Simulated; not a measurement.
Reactions of CH₇BO₃Si, SMILES `COB(O)O[SiH3]`.

Computed with an electronic-structure code on PBE0-D4/def2-TZVP structures; ΔE is electronic, products minus reactants. CCSD(T)/CBS adds triple-zeta CCSD(T) − MP2 to the extrapolated MP2 energy (def2 sets, frozen cores). This one scheme is used for every species. Functionals use def2-TZVPP. Triplets are unrestricted, without spin–orbit coupling. Elements past krypton have def2 core potentials. For Br, Cd, Sn outer-core shells are correlated without core-valence functions, which leaves a few kJ/mol of doubt a bond. Scalar relativity is left out up to krypton. One conformer a species, not always the lowest.

```
                                                                            reaction  PBE0-D4 (kJ/mol)  PBE-D4 (kJ/mol)
                                       `COB(O)O[SiH3]` + H₂S → `COB(O)S` + `O[SiH3]`                49               44
                  `COB(O)O[SiH3]` + `[OH][Sn][OH]` → `[OH][Sn][O][SiH3]` + `COB(O)O`               -30              -28
                                `COB(O)O[SiH3]` → `[CH2]` (triplet) + `OB(O)O[SiH3]`               366              377
                                       `COB(O)O[SiH3]` + NH₃ → `COB(N)O[SiH3]` + H₂O                19               20
                                      `COB(O)O[SiH3]` + H–F → `OB(F)O[SiH3]` + CH₃OH               -25              -25
                                     `COB(O)O[SiH3]` + HBr → `OB(Br)O[SiH3]` + CH₃OH                34               31
                                   `COB(O)O[SiH3]` + `NBF` → `FBN[SiH3]` + `COB(O)O`                33               32
                                              `COB(O)O[SiH3]` → `COB(O)O` + `[SiH2]`               315              303
                  `COB(O)O[SiH3]` + `[OH][Cd][SH]` → `COB(O)S` + `[OH][Cd][O][SiH3]`               123              114
`COB(O)O[SiH3]` + `C[Si@H](O)O[Si@@H](O)F` → `COB(F)O[SiH3]` + `C[SiH](O)O[SiH](O)O`                15               17
```

Task: Give the CCSD(T)/CBS values in the same order. (An estimate is asked.)

Result: Computed: 55, -30, 368, 19, -22, 36, 34, 312, 122, 17 kJ/mol.

Largest T1 diagnostic: 0.018, for `[OH][Sn][OH]`.

Wall-clock times of runs on species here (2 to 15 atoms): PBE-D4/def2-TZVPP single point (25 runs), 0.2 to 8.5 s each on 2 to 4 threads, plus one NVIDIA H100 GPU for 4 of the runs; PBE0-D4/def2-TZVP vibrational analysis (20 runs), 0.8 s to 4.2 min each on 2 to 4 threads, plus one NVIDIA H100 GPU for one of the runs. They ran on various AMD EPYC, Arm Neoverse and Intel Xeon processors (where recorded). Some hosts and some GPUs were shared, so the times are rough. The program was a development build.
